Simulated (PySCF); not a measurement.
Computed with B3LYP-D3(BJ)/def2-TZVP // TPSS-D3(BJ)/def2-SVP (PySCF). Gas-phase values, no solvent. One relaxed conformer stands for a flexible species; it need not be the lowest. B3LYP has the VWN-RPA correlation part, as in Gaussian. 

Reference species: [Ti(CH3)4] (neutral, multiplicity 1).

| Property | Result |
|---|---|
| coordination number | 4 |
| mean distance from the central atom to its bonded neighbours | 2.079 Å |

Changed species: [Ti(NH2)4] (0 of 4 NH2 replaced by CH3; the reference has 4 of 4 NH2 replaced by CH3).

Problem. Predict the effect on the coordination number and mean distance from the central atom to its bonded neighbours.

Solution. the coordination number stays essentially unchanged; the mean distance from the central atom to its bonded neighbours drops by 0.179 Å, to 1.900 Å.
